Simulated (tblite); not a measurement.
C6H9OSi (doublet state).
Cartesian coordinates in Å at the GFN2-xTB level; atoms count from 1:
```
atom  x, y, z in Å
C1     1.1985    2.4059    0.4391
C2     0.8728    1.2790    0.1259
C3     0.5410    0.0054   -0.2571
Si4    1.8669   -1.2427   -0.7225
C5    -0.8777   -0.4438   -0.1495
C6    -1.9303    0.6210   -0.4145
C7    -0.7499   -0.8183    1.3103
O8    -0.4506   -1.9103    1.7221
H9     1.4863    3.3765    0.7127
H10    1.3981   -1.9093   -1.9422
H11    3.0960   -0.4899   -0.9675
H12    2.0503   -2.2209    0.3471
H13   -1.0475   -1.3400   -0.7499
H14   -2.9249    0.2276   -0.2150
H15   -1.8829    0.9381   -1.4542
H16   -1.7619    1.4902    0.2174
H17   -0.8911    0.0435    1.9877
```

Computed values, GFN2-xTB/tblite, gas phase, harmonic and unscaled. This tight-binding method is rough: wavenumbers can miss measured ones by several per cent, in bad cases by 10 to 20. Modes of hydrogen on silicon can be 10 to 20 % off. One conformer, not necessarily the lowest. Open shells enter through the occupations alone, without spin polarisation, and single modes of such species can be off by tens of per cent.

Harmonic wavenumbers (cm⁻¹): 52.8, 73.6, 91.0, 124.6, 167.2, 186.5, 202.6, 252.6, 291.6, 352.8, 388.0, 431.2, 519.2, 530.2, 550.6, 568.1, 607.8, 686.2, 760.5, 783.5, 788.8, 879.6, 901.9, 996.6, 1052.8, 1094.1, 1136.3, 1181.7, 1279.4, 1312.9, 1361.5, 1406.9, 1487.9, 1492.5, 1728.5, 2122.6, 2235.0, 2281.7, 2286.8, 2778.0, 2968.8, 3032.6, 3036.1, 3041.3, 3391.9.

A = 1667, B = 1612, C = 1090 MHz; mass 125.042 u (most abundant isotopes); point group C1, symmetry number 1; spin multiplicity 2.

Q: What is the zero-point energy?

A: Half the sum of the wavenumbers: 26448 cm⁻¹ = 75.62 kcal/mol.

Q: Give the ideal-gas entropy at 298.15 K and 1 bar in the rigid-rotor, harmonic-oscillator model (classical rotation).

A: Translation 40.41, rotation 29.09, vibration 32.90, spin (R ln 2) 1.38: S = 103.8 cal/(mol K).

Q: And Cp and H(298.15 K) − H(0)?

A: Cp = 41.05 cal/(mol K), of which vibrations give 33.10 (their classical limit is 45 R = 89.4); H(298.15 K) − H(0) = 7.57 kcal/mol without the zero-point energy, 5.20 from vibrations.

Q: How do the functions run with temperature in this model?

A: 
| T (K) | S (cal/(mol K)) | Cp (cal/(mol K)) | H − H(0) (kcal/mol) | G − H(0) (kcal/mol) | ln q(vib) |
| --- | --- | --- | --- | --- | --- |
| 50 | 59.9 | 13.9 | 0.51 | -2.49 | 0.50 |
| 100 | 71.6 | 20.6 | 1.37 | -5.79 | 1.83 |
| 373.15 | 113.7 | 47.3 | 10.89 | -31.53 | 9.96 |
| 500 | 128.8 | 56.0 | 17.47 | -46.93 | 13.49 |
| 750 | 154.0 | 68.2 | 33.10 | -82.38 | 19.92 |
| 1000 | 174.7 | 76.2 | 51.20 | -123.54 | 25.66 |

q(vib) and H(0) count from the zero-point level.

Q: Blend soft modes into free rotors: weight 1/[1 + (100 cm⁻¹/ν̃)⁴] for the oscillator and the rest for a rotor with moment μB/(μ + B), μ = h/(8π²ν), B = 10⁻⁴⁴ kg m². What vibrational entropy results?

A: 30.56 cal/(mol K) in place of 32.90, which changes −T·S at 298.15 K by +0.70 kcal/mol.

Hindered rotation and anharmonicity are outside this model. Other conformers, if any are populated, would add a mixing term that is left out. The structure is chiral; the term R ln 2 for an equal mix with its mirror image is left out.

Time and hardware: the GFN2-xTB harmonic vibrations run behind this (17 atoms in its input) took 0.63 s (wall time) on one thread of Arm Neoverse V1, with a peak memory of 0.24 GiB. The host was shared with other jobs, which can slow a run.
